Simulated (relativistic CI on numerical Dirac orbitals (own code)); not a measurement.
## Calculated levels, Cf²⁰⁺

Computed by Dirac-Coulomb-Breit CI, separate exchange-only KLI orbitals for each configuration, model QED (radiative potential, 1s self-energy scaled to tabulated hydrogen-like ionisation energies), unscaled Slater integrals (own radial code, finite nucleus).

Configurations in the expansion (outside the closed core [Kr] 4d10 4f14): 5s²5p⁶5d¹⁰, 5s²5p⁶5d⁹5f, 5s²5p⁶5d⁹6s, 5s²5p⁶5d⁹5g, 5s²5p⁶5d⁹6p, 5s²5p⁵5d¹⁰5f, 5s²5p⁶5d⁹6d, 5s²5p⁵5d¹⁰5g, 5s5p⁶5d¹⁰5f. Double excitations out of closed p, d and f shells are left out; levels of such configurations are missing from the list, as are those of other unlisted configurations, and high levels can miss mixing partners.

| No. | Configuration | Term | J | E (cm⁻¹) | % | Next component (%) |
| --- | --- | --- | --- | --- | --- | --- |
| 1 | 5s²5p⁶5d¹⁰ | ¹S | 0 | 0 | 100 |  |
| 2 | 5s²5p⁶5d⁹6s | ³D | 3 | 972658 | 100 |  |
| 3 | 5s²5p⁶5d⁹6s | ¹D | 2 | 981237 | 54 | 46 ³D |
| 4 | 5s²5p⁶5d⁹5f | ³P° | 0 | 1061174 | 100 |  |
| 5 | 5s²5p⁶5d⁹5f | ³P° | 1 | 1073486 | 83 | 17 ³D° |
| 6 | 5s²5p⁶5d⁹6s | ³D | 1 | 1089763 | 100 |  |
| 7 | 5s²5p⁶5d⁹5f | ³D° | 2 | 1094859 | 47 | 41 ³P° |
| 8 | 5s²5p⁶5d⁹5f | ³H° | 5 | 1095392 | 59 | 38 ¹H° |
| 9 | 5s²5p⁶5d⁹6s | ³D | 2 | 1095737 | 54 | 46 ¹D |
| 10 | 5s²5p⁶5d⁹5f | ³H° | 6 | 1107640 | 100 |  |
| 11 | 5s²5p⁶5d⁹5f | ³F° | 3 | 1110094 | 58 | 28 ³D° |
| 12 | 5s²5p⁶5d⁹5f | ³G° | 4 | 1114376 | 47 | 19 ¹G° |
| 13 | 5s²5p⁶5d⁹5f | ¹D° | 2 | 1115860 | 51 | 30 ³F° |
| 14 | 5s²5p⁶5d⁹5f | ³F° | 4 | 1131929 | 62 | 33 ¹G° |
| 15 | 5s²5p⁶5d⁹5f | ³G° | 5 | 1140875 | 79 | 19 ¹H° |
| 16 | 5s²5p⁶5d⁹5f | ¹F° | 3 | 1147414 | 42 | 40 ³D° |
| 17 | 5s²5p⁶5d⁹5f | ³D° | 1 | 1164263 | 81 | 16 ³P° |
| 18 | 5s²5p⁶5d⁹5f | ³H° | 4 | 1207854 | 77 | 17 ¹G° |
| 19 | 5s²5p⁶5d⁹5f | ¹D° | 2 | 1213919 | 47 | 24 ³P° |
| 20 | 5s²5p⁶5d⁹5f | ³D° | 2 | 1226928 | 42 | 37 ³F° |
| 21 | 5s²5p⁶5d⁹6p | ³P° | 2 | 1234239 | 49 | 29 ³D° |
| 22 | 5s²5p⁶5d⁹6p | ³F° | 3 | 1235959 | 36 | 26 ¹F° |
| 23 | 5s²5p⁶5d⁹5f | ¹H° | 5 | 1238274 | 44 | 39 ³H° |
| 24 | 5s²5p⁶5d⁹5f | ³G° | 3 | 1242250 | 57 | 12 ³F° |
| 25 | 5s²5p⁶5d⁹5f | ¹F° | 3 | 1254962 | 44 | 29 ³D° |
| 26 | 5s²5p⁶5d⁹5f | ³G° | 4 | 1255611 | 47 | 32 ¹G° |
| 27 | 5s²5p⁶5d⁹6p | ³F° | 2 | 1350983 | 77 | 16 ¹D° |
| 28 | 5s²5p⁶5d⁹6p | ³D° | 1 | 1356046 | 45 | 29 ¹P° |
| 29 | 5s²5p⁶5d⁹5f | ¹P° | 1 | 1460417 | 80 | 10 5s²5p⁶5d⁹6p ³P° |
| 30 | 5s²5p⁶5d⁹6p | ³F° | 4 | 1473863 | 100 |  |
| 31 | 5s²5p⁶5d⁹6p | ¹D° | 2 | 1480749 | 50 | 37 ³P° |
| 32 | 5s²5p⁶5d⁹6p | ¹P° | 1 | 1484910 | 60 | 27 ³P° |
| 33 | 5s²5p⁶5d⁹6p | ³D° | 3 | 1489851 | 72 | 27 ¹F° |
| 34 | 5s²5p⁶5d⁹6p | ³P° | 0 | 1580709 | 100 |  |
| 35 | 5s²5p⁶5d⁹6p | ³F° | 3 | 1595650 | 52 | 40 ¹F° |
| 36 | 5s²5p⁶5d⁹6p | ³D° | 1 | 1595738 | 47 | 43 ³P° |
| 37 | 5s²5p⁶5d⁹6p | ³D° | 2 | 1604801 | 54 | 22 ¹D° |
| 38 | 5s²5p⁶5d⁹6d | ³S | 1 | 1855286 | 49 | 43 ³P |
| 39 | 5s²5p⁶5d⁹6d | ³G | 4 | 1865828 | 52 | 41 ¹G |
| 40 | 5s²5p⁶5d⁹6d | ³D | 2 | 1870205 | 50 | 32 ³P |
| 41 | 5s²5p⁶5d⁹6d | ³F | 3 | 1875746 | 48 | 23 ³D |
| 42 | 5s²5p⁶5d⁹6d | ¹P | 1 | 1902321 | 56 | 21 ³D |
| 43 | 5s²5p⁶5d⁹6d | ³G | 5 | 1904953 | 100 |  |
| 44 | 5s²5p⁶5d⁹6d | ³D | 3 | 1914874 | 59 | 36 ¹F |
| 45 | 5s²5p⁶5d⁹6d | ¹D | 2 | 1915401 | 49 | 41 ³P |
| 46 | 5s²5p⁶5d⁹6d | ³F | 4 | 1919086 | 81 | 18 ¹G |
| 47 | 5s²5p⁶5d⁹6d | ³P | 0 | 1939308 | 89 | 11 ¹S |
| 48 | 5s²5p⁶5d⁹6d | ³D | 1 | 1982482 | 49 | 41 ¹P |
| 49 | 5s²5p⁶5d⁹6d | ³G | 3 | 1982655 | 82 | 17 ¹F |
| 50 | 5s²5p⁶5d⁹6d | ³F | 2 | 1995729 | 64 | 31 ¹D |
| 51 | 5s²5p⁶5d⁹6d | ³P | 1 | 2019230 | 53 | 23 ³D |
| 52 | 5s²5p⁶5d⁹6d | ³G | 4 | 2026195 | 48 | 40 ¹G |
| 53 | 5s²5p⁶5d⁹6d | ³D | 2 | 2030570 | 49 | 22 ³P |
| 54 | 5s²5p⁶5d⁹6d | ³F | 3 | 2035829 | 51 | 27 ¹F |
| 55 | 5s²5p⁶5d⁹6d | ¹S | 0 | 2056690 | 89 | 11 ³P |
| 56 | 5s²5p⁶5d⁹5g | ³D | 1 | 2088310 | 71 | 29 5s²5p⁵5d¹⁰5f ³D |
| 57 | 5s²5p⁶5d⁹5g | ³D | 2 | 2107955 | 64 | 20 5s²5p⁵5d¹⁰5f ³D |
| 58 | 5s²5p⁶5d⁹5g | ³D | 3 | 2130654 | 45 | 22 ³F |
| 59 | 5s²5p⁶5d⁹5g | ³I | 7 | 2153042 | 100 |  |
| 60 | 5s²5p⁶5d⁹5g | ³G | 3 | 2155084 | 37 | 30 ¹F |
| 61 | 5s²5p⁶5d⁹5g | ³G | 4 | 2155956 | 46 | 34 ³F |
| 62 | 5s²5p⁶5d⁹5g | ³G | 5 | 2158308 | 68 | 16 5s²5p⁵5d¹⁰5f ³G |
| 63 | 5s²5p⁶5d⁹5g | ³I | 6 | 2159249 | 56 | 43 ¹I |
| 64 | 5s²5p⁶5d⁹5g | ¹G | 4 | 2177102 | 49 | 20 ³F |
| 65 | 5s²5p⁶5d⁹5g | ¹H | 5 | 2177737 | 43 | 36 ³H |
| 66 | 5s²5p⁶5d⁹5g | ³H | 6 | 2178919 | 80 | 15 ¹I |
| 67 | 5s²5p⁶5d⁹5g | ³F | 2 | 2191551 | 68 | 22 ¹D |
| 68 | 5s²5p⁵5d¹⁰5f | ³G | 4 | 2244373 | 39 | 36 ¹G |
| 69 | 5s²5p⁵5d¹⁰5f | ³G | 5 | 2253691 | 68 | 16 5s²5p⁶5d⁹5g ³H |
| 70 | 5s²5p⁶5d⁹5g | ³F | 3 | 2254856 | 37 | 23 ¹F |

Energies count from the lowest computed level; ° marks odd parity.

The mean weight of the leading LS term, summed over parents, in these 70 levels is 63 %, and that of the leading jj configuration (from the same eigenvectors) 87 %, so jj coupling describes them better and the LS labels are nominal.

At this charge energies of transitions that change n are usually good to better than 1 %, and those within a shell (Δn = 0) to a few per cent.

LS names give the leading component of a level, which can be under half, so a name can repeat, a term be missing and a line seem to break the LS rules.

The calculation behind this took 1.4 s of wall time on one thread of Intel Xeon Platinum 8259CL (Skylake/Cascade Lake). The host was shared with other jobs.
